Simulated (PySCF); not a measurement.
Input for PySCF:
```python
from pyscf import gto, scf, dft

mol = gto.Mole()
mol.atom = '''
    Si   -0.006668   -0.002780    0.122759
    H     0.047787    1.131724   -0.834069
    H     0.045568   -1.092808   -0.884561
'''
mol.basis = 'cc-pvdz'
mol.charge = 0
mol.spin = 0
mol.verbose = 4
mol.build()

mf = dft.RKS(mol)
mf.xc = 'blyp'
mf.kernel()
```

**Question.** What does this run give for the total energy, Mulliken (on the basis functions themselves) charges in atom order, HOMO-LUMO gap, number of basis functions, nuclear repulsion energy, HOMO energy?

**Answer.** 
```json
{
  "total_energy": "-290.598381 Ha",
  "Mulliken (on the basis functions themselves) charges in atom order": "Si1 0.14, H2 -0.07, H3 -0.07",
  "HOMO-LUMO gap": "1.59 eV",
  "number_of_basis_functions": "28",
  "nuclear_repulsion_energy": "10.2148 Eh",
  "HOMO energy": "-5.38 eV"
}
```
